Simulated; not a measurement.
A set of 12 reactions (substitution), with CCSD(T)/CBS values in kJ/mol:

```json
{"reaction": "`CC(O)CO` + CH₃SH → `CSCO` + `CCO`", "ΔE": "17.7"}
{"reaction": "`CC(O)CO` + `[Cl][Hf]([Cl])([Cl])[SeH]` → `C[Se][Hf]([Cl])([Cl])[Cl]` + `OCCO`", "ΔE": "24.1"}
{"reaction": "`CCB(C)O` + `C[NH][SnH2][OH]` → `C[N](C)[SnH2][OH]` + `CCBO`", "ΔE": "81.5"}
{"reaction": "`CCCCC=O` + `[NH2][GeH3]` → `CC[NH][GeH3]` + `CCC=O`", "ΔE": "32.2"}
{"reaction": "`CSCF` + `[NH2][Sn][SH]` → `C[S][Sn][NH2]` + `FCS`", "ΔE": "20.4"}
{"reaction": "`FC[SiH2]CF` + `B[NH][GeH3]` → `B[N]([GeH3])CF` + `FC[SiH3]`", "ΔE": "18.0"}
{"reaction": "`C=NCNC` + `[OH][SbH2]` → `C=NC[O][SbH2]` + CH₃NH₂", "ΔE": "17.0"}
{"reaction": "`F/C(Cl)=C\\C(F)F` + H–F → `F/C=C(\\F)Cl` + `FCF`", "ΔE": "87.1"}
{"reaction": "`C[O][AlH2]` + `[OH][Sc]([F])[F]` → `C[O][Sc]([F])[F]` + `[OH][AlH2]`", "ΔE": "-11.9"}
{"reaction": "`N/C=C(\\O)F` + NH₃ → `N/C=C(\\N)F` + H₂O", "ΔE": "-21.4"}
{"reaction": "`NCSS` + `C[SeH]` → `C[Se]CN` + `SS`", "ΔE": "9.8"}
{"reaction": "`BCCCl` + `N[SiH3]` → `BCN[SiH3]` + `CCl`", "ΔE": "48.0"}
```

Gas-phase electronic energies from the program, PBE0-D4/def2-TZVP geometries. CCSD(T)/CBS adds triple-zeta CCSD(T) − MP2 to the extrapolated MP2 energy (def2 sets, frozen cores). This one scheme is used for every species. Double bonds are as drawn, so ΔE can hold a change between cis and trans. Functionals use def2-TZVPP. B3LYP here is the variant with VWN-RPA as its local correlation; programs differ in this. Elements past krypton have def2 core potentials. For Ge, Hf, Sb, Sc, Se, Sn outer-core shells are correlated without core-valence functions, which leaves a few kJ/mol of doubt a bond. Scalar relativity is left out up to krypton. Each species was taken in one conformer, which may not be the lowest.

Problem. Give the mean, mean absolute and largest difference (level minus CCSD(T)/CBS, kJ/mol) for: PBE-D4, B3LYP-D4, ωB97X-V, ωB97M-V, B2PLYP, PBE, r2SCAN, PBE0, B3LYP, SCS-MP2/def2-TZVPP, CCSD(T)/def2-TZVPP, MP2/def2-QZVPP, SCS-MP2/def2-QZVPP, CCSD/CBS(def2). (Best estimate.)

Solution. The program gave:
```csv
level,mean,mean absolute,largest
PBE-D4,-2.7,4.4,-12.9
B3LYP-D4,-2.8,4.3,-15.0
ωB97X-V,-0.5,3.1,-13.1
ωB97M-V,0.6,2.8,-9.1
B2PLYP,-1.3,2.8,-11.9
PBE,-2.5,5.1,-17.3
r2SCAN,-0.1,3.7,-11.9
PBE0,-0.6,4.0,-12.8
B3LYP,-2.3,5.2,-21.8
SCS-MP2/def2-TZVPP,-1.0,2.1,-4.3
CCSD(T)/def2-TZVPP,-0.5,1.6,-4.1
MP2/def2-QZVPP,0.5,2.2,8.4
SCS-MP2/def2-QZVPP,-0.7,1.4,-3.1
CCSD/CBS(def2),0.5,1.2,3.0
```

The largest T1 diagnostic in the set is 0.017, for `[OH][Sc]([F])[F]` (customary mark 0.02).

CCSD(T)/CBS is a level of theory with its own doubt, and the functionals carry their triple-zeta basis error, so these figures describe this set and don't rank the functionals.

Wall times of runs on species here (2 to 16 atoms): PBE-D4/def2-TZVPP single point (47 runs), 0.2 to 33 s each on 2 to 4 threads, plus one NVIDIA H100 GPU for 2 of the runs; wB97X-V/def2-TZVPP single point (47 runs), 0.4 s to 2.6 min each on 2 to 4 threads, plus one NVIDIA H100 GPU for 2 of the runs; PBE0-D4/def2-TZVP relaxation (47 runs), 0.76 s to 4.8 min each on 2 to 4 threads, plus one NVIDIA H100 GPU for 4 of the runs; PBE0-D4/def2-TZVP vibrational analysis (36 runs), 0.8 s to 4 min each on 2 to 4 threads, plus one NVIDIA H100 GPU for one of the runs. They ran on various AMD EPYC, Arm Neoverse and Intel Xeon processors (where recorded). Some hosts and some GPUs were shared, and the program was a development build.
